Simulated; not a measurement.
Reaction (formal exchange of groups at the Si–Si bond): `C=C[Si](O)(O)[SiH3]` + CH₃SH → `[SiH3]CS` + `C=C[SiH](O)O`

Calculated with an electronic-structure code (gas phase, PBE0-D4/def2-TZVP geometries, no zero-point term in ΔE). CCSD(T)/CBS adds triple-zeta CCSD(T) − MP2 to the extrapolated MP2 energy (def2 sets, frozen cores). This one scheme is used for every species. DFT in def2-TZVPP. B3LYP here is the variant with VWN-RPA as its local correlation; programs differ in this. Each species was taken in one conformer, which may not be the lowest.

```json
{"level": "r2SCAN-D4", "ΔE (kJ/mol)": "2.5", "difference from CCSD(T)/CBS": "7.0"}
{"level": "PBE0-D4", "ΔE (kJ/mol)": "6.8", "difference from CCSD(T)/CBS": "11.3"}
{"level": "B3LYP-D4", "ΔE (kJ/mol)": "2.0", "difference from CCSD(T)/CBS": "6.5"}
{"level": "ωB97X-V", "ΔE (kJ/mol)": "-0.4", "difference from CCSD(T)/CBS": "4.1"}
{"level": "B2PLYP", "ΔE (kJ/mol)": "-4.0", "difference from CCSD(T)/CBS": "0.5"}
{"level": "PBE", "ΔE (kJ/mol)": "9.6", "difference from CCSD(T)/CBS": "14.1"}
{"level": "HF/def2-TZVPP", "ΔE (kJ/mol)": "-9.6", "difference from CCSD(T)/CBS": "-5.1"}
{"level": "MP2/def2-TZVPP", "ΔE (kJ/mol)": "-10.4", "difference from CCSD(T)/CBS": "-5.9"}
{"level": "SCS-MP2/def2-TZVPP", "ΔE (kJ/mol)": "-10.5", "difference from CCSD(T)/CBS": "-6.0"}
{"level": "CCSD/def2-TZVPP", "ΔE (kJ/mol)": "-4.9", "difference from CCSD(T)/CBS": "-0.4"}
{"level": "CCSD(T)/def2-TZVPP", "ΔE (kJ/mol)": "-3.9", "difference from CCSD(T)/CBS": "0.6"}
{"level": "HF/def2-QZVPP", "ΔE (kJ/mol)": "-10.3", "difference from CCSD(T)/CBS": "-5.8"}
{"level": "MP2/def2-QZVPP", "ΔE (kJ/mol)": "-11.0", "difference from CCSD(T)/CBS": "-6.5"}
{"level": "SCS-MP2/def2-QZVPP", "ΔE (kJ/mol)": "-10.8", "difference from CCSD(T)/CBS": "-6.3"}
{"level": "HF/CBS(def2)", "ΔE (kJ/mol)": "-10.4", "difference from CCSD(T)/CBS": "-5.9"}
{"level": "CCSD/CBS(def2)", "ΔE (kJ/mol)": "-5.4", "difference from CCSD(T)/CBS": "-0.9"}
{"level": "CCSD(T)/CBS", "ΔE (kJ/mol)": "-4.5", "difference from CCSD(T)/CBS": "0"}
```

Largest T1 diagnostic among the species: 0.013.

From PBE to PBE0 (25 % exact exchange), in def2-TZVPP and without D4, ΔE moves by −4.4 kJ/mol.

CCSD(T)/CBS has its own doubt, a few kJ/mol and more with outer-core shells, so smaller differences from it don't rank the levels.

Wall times of runs on species here (6 to 14 atoms): PBE0-D4/def2-TZVPP single point (4 runs), 0.35 to 3.3 s each on 2 to 4 threads, plus one NVIDIA H100 GPU for one of the runs; wB97X-V/def2-TZVPP single point (4 runs), 0.9 to 9.5 s each on 2 to 4 threads, plus one NVIDIA H100 GPU for one of the runs; MP2/def2-QZVPP single point (3 runs), 3.8 to 20 s each on 2 to 4 threads, plus one NVIDIA H100 GPU for one of the runs; PBE0-D4/def2-TZVP vibrational analysis (3 runs), 7.5 s to 2.1 min each on 2 to 4 threads. They ran on various AMD EPYC, Arm Neoverse and Intel Xeon processors. The hosts and some GPUs were shared with other jobs. The program was a development build.
